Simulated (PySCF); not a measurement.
The multiplicity was assumed; other spin states weren't computed. def2 core potentials replace the inner electrons of Y. The geometry has S8 symmetry (within 0.05 Å) and had no frequency check at the DFT level, so a distortion to lower symmetry isn't ruled out.

B3LYP has the VWN-RPA correlation part, as in Gaussian. Delta-SCF ions had no search for a lower state. Excitations are Tamm–Dancoff values on a coarser integration grid. The basis has no diffuse functions, so Rydberg states are missing or too high.

Z-matrix (Å, degrees):
```
Y
O 1 2.3968
H 2 0.9816 1 128.39
H 2 0.9817 3 105.03 1 -179.41
O 1 2.3968 2 114.54 3 133.42
H 5 0.9816 1 128.38 2 133.41
H 5 0.9817 6 105.03 1 -179.40
O 1 2.3971 2 142.45 3 30.70
H 8 0.9816 1 128.44 2 124.21
H 8 0.9817 9 105.02 5 172.14
O 1 2.3971 2 78.03 3 -84.03
H 11 0.9816 1 128.45 2 9.33
H 11 0.9817 12 105.02 2 172.15
O 1 2.3975 2 77.87 3 -9.05
H 14 0.9816 1 128.32 2 83.98
H 14 0.9817 15 105.03 10 -112.08
O 1 2.3976 2 142.41 3 -124.23
H 17 0.9816 1 128.31 2 -30.70
H 17 0.9817 18 105.03 13 -112.06
O 1 2.3976 2 73.09 3 71.72
H 20 0.9816 1 128.35 2 -165.08
H 20 0.9817 21 105.02 7 112.13
O 1 2.3976 2 73.03 3 -164.86
H 23 0.9816 1 128.34 2 71.76
H 23 0.9817 24 105.03 4 112.14
```
Charge +3, spin multiplicity 1.

Predict the HOMO, LUMO, charge on the central atom (Mulliken), S1 excitation (TDA), T1 excitation (TDA), HOMO–LUMO gap, vertical ionisation energy (Delta-SCF) and total energy from B3LYP-D3(BJ)/def2-TZVP // PBE-D3(BJ)/def2-SVP (PySCF).


- HOMO = -21.11 eV
- LUMO = -12.05 eV
- charge on the central atom (Mulliken) = 1.74 e
- S1 excitation (TDA) = 8.02 eV
- T1 excitation (TDA) = 7.88 eV
- HOMO–LUMO gap = 9.06 eV
- vertical ionisation energy (Delta-SCF) = 22.91 eV
- total energy = -17670.53 eV
